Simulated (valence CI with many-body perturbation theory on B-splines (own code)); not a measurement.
# Ac⁸³⁺ in three bases

Computed by relativistic CI+MBPT: four valence electrons over a frozen Dirac-Fock core [He], a basis of 9 s, 9 p, 8 d, 6 f, 3 g, 1 h functions for each j, with the one-electron correlation potential Σ1, the two-electron term Σ2, the three-electron term Σ3, Breit, model QED; selected CI, second order for the rest, scaled by the run's own slope (own B-spline code, finite nucleus).

No measured spectrum was set against this ion. As an estimate, large intervals hold to a few tenths of a per cent, small ones and those within an open d or f shell to about a per cent.

The reference run has the lowest level (2s^2 2p1/2^2) J=0 and an ionisation energy of 28615.0 eV. Its largest variational space holds 20000 state functions.

Levels are named by their leading jj configuration (3d3/2^4 stands for four electrons in 3d with j = 3/2), which in mixed levels can hold well under half, so a name can repeat and another be missing. Letters in brackets count levels of one name in rising energy.

Changed runs:
A. basis 6 s, 6 p, 5 d, 3 f, 1 g
B. basis 5 s, 5 p, 4 d, 2 f

Excitation energies of the reference run in eV, and shifts in cm⁻¹:

```tsv
Level	Reference	A	B
(2s^2 2p1/2 2p3/2) J=1	3389.3	+361	+89
(2s^2 2p1/2 2p3/2) J=2	3406.4	+573	+558
(2s 2p1/2^2 2p3/2) J=2	3805.5	+152	-499
(2s 2p1/2^2 2p3/2) J=1	3919.4	+191	-153
(2s^2 2p3/2^2) J=2	6839.0	+671	+346
(2s^2 2p3/2^2) J=0	6922.1	+528	+392
(2s 2p1/2 2p3/2^2) J=2 [a]	7161.4	+266	-734
(2s 2p1/2 2p3/2^2) J=3	7208.0	+756	+163
(2s 2p1/2 2p3/2^2) J=0	7299.2	+142	-480
(2s 2p1/2 2p3/2^2) J=1 [a]	7328.0	+546	-12
(2s 2p1/2 2p3/2^2) J=2 [b]	7333.8	+690	+395
(2s 2p1/2 2p3/2^2) J=1 [b]	7340.4	+495	+15
Ionisation energy (eV)	28615.0	+0.069	-0.027
```

Timing: 3 timed runs behind this took 5.5 to 19 s of wall time each, on one thread of Arm Neoverse V1. The hosts were shared with other jobs, which can slow a run.
